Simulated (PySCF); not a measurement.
Does the structure fit the spectrum?

A compound C₄H₁₁NO₂Si₂ gives the data below (simulated from a calculation) and was assigned the structure `C/C(CC=O)=N\[SiH2]O[SiH3]`.

13C{1H} NMR (computed): δ 199.6 (CH), 179.4 (C), 25.0 (CH3), 0.1 (CH3).

1H NMR (300 MHz, computed): δ 9.20 (s, 1H), 5.59 (s, 2H), 5.29 (q, 2H), 2.23 (s, 3H), 0.38 (t, 3H).

Level of theory: σ from GIAO-PBE0/pcSseg-1, GFN2-xTB structure, in PySCF (no solvent model, single conformer, equivalent nuclei averaged, non-relativistic).

References, each an isolated molecule treated in the same way: TMS for 1H, 13C.

Task: Compare with the shifts computed for the proposed structure, pairing carbons in order of shift.

Result: Atom-mapped SMILES (the numbers label the heavy atoms): `[CH3:1]/[C:2]([CH2:3][CH:4]=[O:5])=[N:6]\[SiH2:7][O:8][SiH3:9]`; H(Xn) means a hydrogen on atom n.

| atom | computed for proposal | given list | difference |
| --- | --- | --- | --- |
| C4 | 202.3 | 199.6 | +2.7 |
| C2 | 177.3 | 179.4 | -2.1 |
| C3 | 67.7 | 25.0 | +42.7 |
| C1 | 29.1 | 0.1 | +29.0 |

The rms difference is 25.9 ppm and the largest +42.7 ppm at C3 (sp3 CH2 α to a carbonyl). The carbon types in order of shift don't match either: CH, C, CH2, CH3 for the proposal against CH, C, CH3, CH3 in the data. The proposal doesn't fit.

Task: Which isomer fits?

Result: `C[SiH2]O[SiH2]/N=C(\C)C=O`.

Carbon types of the structure: 1 × C, 1 × CH, 2 × CH3, leaving 4 H on heteroatoms. δC 199.6: aldehyde carbonyl carbon; low-lying n→π* states of the double bond to the heteroatom give a large paramagnetic term (-266 ppm). δC 179.4: C=N carbon. δC 25.0: methyl carbon; a saturated carbon with 1 carbon neighbour and no heteroatom attached. δH 9.20: hydrogen on an aldehyde carbonyl carbon; deshielded by the polar, anisotropic C=O bond.

Other isomers checked: C=CO[SiH2]CC(=O)N[SiH3] (rms 38.5 ppm).

The shifts were computed for this structure.

Shifts are as computed. Against solution values, carbons near 30 ppm lie about +3 ppm off and those near 130 ppm about +5 ppm. Of 1309 compounds with measured shifts, 239 miss one by over three times the rms of a fit or turn the order of signals round; such compounds aren't used in these exercises. Multiplicities follow the n + 1 count of equivalent neighbours, as no J values were calculated; m marks all less simple cases, F and P coupling included.

Timing: 3 timed runs behind this (PBE0/pcSseg-1 NMR shielding; inputs of 20 atoms) needed 83 s to 1.7 min of wall time each, on one thread of Arm Neoverse N1. The hosts were shared with other jobs.
